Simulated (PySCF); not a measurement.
Compound: C2H5BBrP.
Z-matrix (Å and degrees, PBE0-D3(BJ)/def2-SVP geometry), rows numbered from 1:
```
C 
C   1  1.3432
B   2  1.5470  1  124.24
P   3  1.9005  2  121.47  1   178.86
Br  3  1.9262  2  120.53  1    -7.81
H   1  1.0950  2  122.34  3  -177.76
H   1  1.0956  2  120.90  3     2.00
H   2  1.0978  1  117.64  3   177.74
H   4  1.4206  3  100.70  2  -143.39
H   4  1.4241  3   99.24  2   -43.18
```

Level of theory: TDDFT CAM-B3LYP/def2-SVPD, vertical, gas phase, core orbitals frozen in the response in PySCF. The CAM-B3LYP/def2-SVPD calculation is non-relativistic and has no spin–orbit coupling, an omission that weighs most on bromine.

For one non-degenerate pair of states in vacuum, A = 0.6670 f ν̃² s⁻¹ with ν̃ in cm⁻¹, τ = 1/A, |μ|² = 3f / (2ΔE) in atomic units, and the integrated cross-section is ∫σ dE = 109.76 f Mb·eV.

The rates are for emission to S0 at the absorption energy, with no other channel.

Energies and rates of the computed singlets with f of 0.002 or more:

```
state  λ (nm)   A (s⁻¹)
   S1   285.7  5.38×10⁷
   S2   239.7  1.78×10⁸
   S3   228.9  2.14×10⁸
   S5   196.0  1.31×10⁸
   S6   189.8  6.79×10⁷
   S7   186.0  4.22×10⁷
   S8   179.6  6.63×10⁷
   S9   171.0  1.65×10⁸
  S10   165.1  1.97×10⁷
```

Question: Go back from the rates to the oscillator strengths and transition dipoles.

Answer: f = A / (0.6670 ν̃²), and |μ| follows from f:

```
state       f  |μ| (D)       τ  main configurations (H = HOMO, L = LUMO)
   S1   0.066     2.00   19 ns                     H→L (80%), H-2→L (8%)
   S2   0.153     2.79  5.6 ns       H-2→L (48%), H-1→L (33%), H→L (16%)
   S3   0.168     2.86  4.7 ns                  H-1→L (56%), H-2→L (41%)
   S5   0.075     1.77  7.6 ns                  H-3→L (63%), H-5→L (28%)
   S6   0.037     1.22   15 ns                  H→L+1 (65%), H→L+3 (21%)
   S7   0.022     0.93   24 ns     H→L+2 (57%), H→L+3 (17%), H→L+1 (11%)
   S8   0.032     1.11   15 ns                  H-5→L (57%), H-3→L (30%)
   S9   0.072     1.62  6.1 ns   H→L+3 (35%), H→L+2 (14%), H-1→L+1 (14%)
  S10  0.0080     0.53   51 ns              H-2→L+1 (56%), H-2→L+2 (10%)
```

Question: Suppose S1 emitted 0.3 eV lower with the same transition dipole. How would A change?

Answer: At fixed |μ|, A goes as the cube of the energy: (4.04/4.34)³ = 0.81, which makes τ about 23 ns.

Question: What is the integrated cross-section of all computed states together?

Answer: Σf = 0.634 over S1 to S10, so 109.76 × Σf ≈ 69.6 Mb·eV.

Question: How much energy does a mole of photons resonant with S3 carry?

Answer: 5.415 eV × 96.485 = 522 kJ/mol (125 kcal/mol).

All these states lie below the vertical ionisation energy of 9.42 eV (ΔSCF).

Hardware: an Arm Neoverse V1 with one thread, on a shared host. Cost: 2.5 min wall.

One conformer stands for the species.
